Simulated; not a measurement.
Reactions of CH8SiSn, SMILES `[CH3][SnH2][SiH3]`.

Computed with an electronic-structure code on PBE0-D4/def2-TZVP structures; ΔE is electronic, products minus reactants. CBS: MP2 limit from def2 TZ/QZ plus the TZ coupled-cluster correction, frozen cores. This one scheme is used for every species. DFT in def2-TZVPP. Elements past krypton have def2 core potentials. For Br, Ga, Ge, In, Sn outer-core shells are correlated without core-valence functions, which leaves a few kJ/mol of doubt a bond. Scalar relativity is left out up to krypton. One conformer a species, not always the lowest. Close contacts that the SMILES don't draw, and that count in the energies: Ga···O 2.24 Å in `O[SiH2][CH2][GaH2]`.

```json
{"reaction": "`[CH3][SnH2][SiH3]` + `C#CO` → `C#[C][SnH2][CH3]` + `O[SiH3]`", "CCSD/CBS(def2) (eV)": "-1.89", "ωB97M-V (eV)": "-1.75", "ωB97X-V (eV)": "-1.70"}
{"reaction": "`[CH3][SnH2][SiH3]` + `C=CO[SiH2]F` → `C=[CH][SnH2][CH3]` + `F[SiH2]O[SiH3]`", "CCSD/CBS(def2) (eV)": "-1.36", "ωB97M-V (eV)": "-1.24", "ωB97X-V (eV)": "-1.20"}
{"reaction": "`[CH3][SnH2][SiH3]` + `CO[SiH](Cl)[GeH3]` → `C[SiH2][SnH2][CH3]` + `O[SiH](Cl)[GeH3]`", "CCSD/CBS(def2) (eV)": "-1.02", "ωB97M-V (eV)": "-1.01", "ωB97X-V (eV)": "-0.95"}
{"reaction": "`[CH3][SnH2][SiH3]` + `O[Si]Br` → `CO[Si]Br` + `[SiH3][SnH3]`", "CCSD/CBS(def2) (eV)": "0.81", "ωB97M-V (eV)": "0.74", "ωB97X-V (eV)": "0.70"}
{"reaction": "`[CH3][SnH2][SiH3]` + `O[SiH2][CH2][GaH2]` → `[CH3][SnH2][SiH2]O` + `[SiH3][CH2][GaH2]`", "CCSD/CBS(def2) (eV)": "0.44", "ωB97M-V (eV)": "0.49", "ωB97X-V (eV)": "0.46"}
{"reaction": "`[CH3][SnH2][SiH3]` + `CC(C)N` → `CNC(C)C` + `[SiH3][SnH3]`", "CCSD/CBS(def2) (eV)": "0.64", "ωB97M-V (eV)": "0.56", "ωB97X-V (eV)": "0.53"}
{"reaction": "`[CH3][SnH2][SiH3]` + `F[SiH2][SiH2]S` → `[CH3][SnH2][SiH2]F` + `[SiH3][SiH2]S`", "CCSD/CBS(def2) (eV)": "0.03", "ωB97M-V (eV)": "0.03", "ωB97X-V (eV)": "0.03"}
{"reaction": "`[CH3][SnH2][SiH3]` + `[OH][AlH2]` → `[CH3][SnH2][O][AlH2]` + SiH₄", "CCSD/CBS(def2) (eV)": "-0.13", "ωB97M-V (eV)": "-0.11", "ωB97X-V (eV)": "-0.14"}
{"reaction": "`[CH3][SnH2][SiH3]` + `BOB[SiH3]` → `[BH2][SnH]([CH3])[SiH3]` + `OB[SiH3]`", "CCSD/CBS(def2) (eV)": "1.22", "ωB97M-V (eV)": "1.26", "ωB97X-V (eV)": "1.25"}
{"reaction": "`[CH3][SnH2][SiH3]` + `CC[O][InH][Cl]` → `[CH3][SnH2][SiH2][InH][Cl]` + `CCO`", "CCSD/CBS(def2) (eV)": "-0.19", "ωB97M-V (eV)": "-0.20", "ωB97X-V (eV)": "-0.16"}
```

Question: Give the CCSD(T)/CBS values in the same order. (Best estimate.)

Answer: Computed: -1.88, -1.34, -1.04, 0.82, 0.46, 0.64, 0.03, -0.13, 1.19, -0.18 eV.

Largest T1 diagnostic: 0.015, for `CC[O][InH][Cl]`.

Wall-clock times of runs on species here (4 to 16 atoms): PBE0-D4/def2-TZVPP single point (30 runs), 0.45 to 13 s each on 2 to 4 threads, plus one NVIDIA H100 GPU for 2 of the runs; wB97X-V/def2-TZVPP single point (30 runs), 1.1 to 38 s each on 2 to 4 threads, plus one NVIDIA H100 GPU for 2 of the runs; PBE0-D4/def2-TZVP relaxation (30 runs), 2 s to 3.6 min each on 2 to 4 threads, plus one NVIDIA H100 GPU for 4 of the runs; PBE0-D4/def2-TZVP vibrational analysis (22 runs), 9 s to 3.5 min each on 2 to 4 threads, plus one NVIDIA H100 GPU for 2 of the runs. They ran on various AMD EPYC, Arm Neoverse and Intel Xeon processors (where recorded). Some hosts and some GPUs were shared, and the program was a development build.
